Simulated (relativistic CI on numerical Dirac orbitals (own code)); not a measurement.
## Md XLII: sensitivity of the levels to the model

Base calculation: Dirac-Coulomb-Breit CI, orbitals from a KLI potential per configuration, model QED, unscaled Slater integrals.

CI space (outside the closed core [Ar] 3d10 4s2): 4p⁶4d¹⁰4f¹⁴, 4p⁶4d¹⁰4f¹³5s, 4p⁶4d¹⁰4f¹²5s², 4p⁶4d¹⁰4f¹³5p, 4p⁶4d¹⁰4f¹²5s5p, 4p⁶4d¹⁰4f¹³5d, 4p⁶4d¹⁰4f¹²5p², 4p⁶4d¹⁰4f¹²5s5d, 4p⁶4d⁹4f¹⁴5s, 4p⁶4d⁹4f¹³5s², 4p⁶4d¹⁰4f¹²5p5d, 4p⁶4d¹⁰4f¹³5f, 4p⁶4d⁹4f¹³5s5p, 4p⁶4d⁹4f¹⁴5p, 4p⁶4d¹⁰4f¹³6s, 4p⁶4d¹⁰4f¹²5d², 4p⁶4d¹⁰4f¹³5g, 4p⁶4d⁹4f¹³5p², 4p⁶4d⁹4f¹³5s5d, 4p⁶4d¹⁰4f¹³6p, 4p⁶4d⁸4f¹⁴5s², 4p⁶4d⁹4f¹⁴5d, 4p⁵4d¹⁰4f¹³5s², 4p⁶4d¹⁰4f¹³6d, 4p⁶4d⁹4f¹³5p5d, 4p⁵4d¹⁰4f¹⁴5s, 4p⁶4d⁸4f¹⁴5s5p, 4p⁶4d¹⁰4f¹³6f, 4p⁵4d¹⁰4f¹³5s5p, 4p⁶4d⁹4f¹⁴5f, 4p⁶4d¹⁰4f¹³7s, 4p⁶4d⁹4f¹³5d², 4p⁶4d¹⁰4f¹³7p, 4p⁶4d⁸4f¹⁴5p², 4p⁶4d⁸4f¹⁴5s5d, 4p⁵4d¹⁰4f¹³5p². Levels of other configurations are missing.

Variants: (1) one mean potential for all configurations. Shifts of the energy above 4p⁶4d¹⁰4f¹⁴ ¹S0, in eV, for the lowest level and the first level of each name with at least 55 % of one term (blank where a level changes its place among those of its configuration and J or its character, or is not in the variant):

| Level | Base | Δ(1) |
| --- | --- | --- |
| 4p⁶4d¹⁰4f¹⁴ ¹S0 | 0.000 | 0.000 |
| 4p⁶4d¹⁰4f¹³5s ³F°4 | 272.945 | -0.735 |
| 4p⁶4d¹⁰4f¹³5s ³F°2 | 293.498 | -0.734 |
| 4p⁶4d¹⁰4f¹³5p ³D3 | 361.529 | -0.754 |
| 4p⁶4d¹⁰4f¹³5p ³G3 | 382.221 | -0.748 |
| 4p⁶4d¹⁰4f¹³5p ³G5 | 502.493 | -0.730 |
| 4p⁶4d¹⁰4f¹³5p ³F4 | 506.347 | -0.728 |
| 4p⁶4d¹⁰4f¹³5p ³D1 | 521.221 | -0.723 |
| 4p⁶4d¹⁰4f¹²5s² ³H6 | 556.407 | +0.328 |
| 4p⁶4d¹⁰4f¹²5s² ³F4 | 558.158 | +0.307 |
| 4p⁶4d¹⁰4f¹²5s² ³P0 | 575.713 | +0.198 |
| 4p⁶4d¹⁰4f¹²5s² ³H5 | 576.216 | +0.480 |
| 4p⁶4d¹⁰4f¹²5s² ³F3 | 579.011 | +0.458 |
| 4p⁶4d¹⁰4f¹²5s² ³P2 | 584.990 | +0.420 |

At this charge energies of transitions that change n are usually good to better than 1 %, and those within a shell (Δn = 0) to a few per cent.

Ionisation energy from the two ground configurations alone: base 1993.71 eV. The NIST ASD value (theoretical) is 1840 eV. The gap of more than 2 % comes from missing correlation, or from a tabulated value that is itself an estimate.

LS names give the leading component of a level, which can be under half, so a name can repeat, a term be missing and a line seem to break the LS rules.

Time and hardware: of two timed runs behind this, the shorter needed 4.6 s of wall time and the longer 6 s, on one thread (processor not recorded).
